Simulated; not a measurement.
Two isomers of CH7FSSi2: A = `C[SiH](F)[SiH2]S`, B = `C[Si](F)([SiH3])S`.

Computed with an electronic-structure code on PBE0-D4/def2-TZVP structures; ΔE is electronic, products minus reactants. CCSD(T)/CBS adds triple-zeta CCSD(T) − MP2 to the extrapolated MP2 energy (def2 sets, frozen cores). Functionals use def2-TZVPP. B3LYP here is the variant with VWN-RPA as its local correlation; programs differ in this. One conformer a species, not always the lowest.

A:

```xyz
12

C     1.313    1.414   -0.001
Si    0.036    0.538   -1.027
F    -1.186    1.543   -1.316
Si   -0.801   -1.366    0.063
S    -1.296   -0.740    2.054
H     2.168    0.755    0.171
H     0.908    1.703    0.971
H     1.670    2.312   -0.512
H     0.597    0.146   -2.349
H    -1.988   -1.931   -0.634
H     0.252   -2.419    0.095
H    -1.673   -1.955    2.486
```

B:

```xyz
12

C    -0.601    1.765    0.308
Si    0.325    0.335   -0.428
F     1.858    0.778   -0.628
Si    0.326   -1.625    0.852
S    -0.579   -0.058   -2.319
H    -0.137    2.074    1.248
H    -0.593    2.619   -0.374
H    -1.639    1.492    0.508
H    -1.077   -1.985    1.193
H     0.925   -2.732    0.058
H     1.101   -1.459    2.112
H     0.089   -1.204   -2.530
```

Task: Which is lower in electronic energy at CCSD(T)/CBS, and by how much? (An estimate is asked.)

Result: Computed: B, by 4.5 kcal/mol.

Task: Give E(B) − E(A) in kcal/mol with PBE0-D4, CCSD(T)/def2-TZVPP, B2PLYP, B3LYP-D4, ωB97M-V, HF/def2-TZVPP, B3LYP. (An estimate is asked.)

Result: Computed: PBE0-D4 -4.8, CCSD(T)/def2-TZVPP -4.7, B2PLYP -4.5, B3LYP-D4 -4.7, ωB97M-V -4.9, HF/def2-TZVPP -3.3, B3LYP -4.3. None reverses the order clearly.

Largest T1 diagnostic: 0.012.

In def2-TZVPP, CCSD(T) changes the Hartree–Fock value by −1.4 kcal/mol (the triples alone add −0.3 kcal/mol) and MP2 changes it by −1.5 kcal/mol.

Wall times of runs on species here (12 atoms): PBE0-D4/def2-TZVPP single point (2 runs), 3.8 to 4.3 s each; B3LYP-D4/def2-TZVPP single point (2 runs), 6 to 7 s each; wB97M-V/def2-TZVPP single point (2 runs), 14 s each; PBE0-D4/def2-TZVP relaxation (2 runs), 48 to 65 s each; CCSD(T)/def2-TZVPP single point (2 runs), 2.5 to 3.6 min each. They ran on 4 threads of Arm Neoverse V2 or Intel Xeon Platinum 8259CL. The hosts were shared, and the program was a development build.
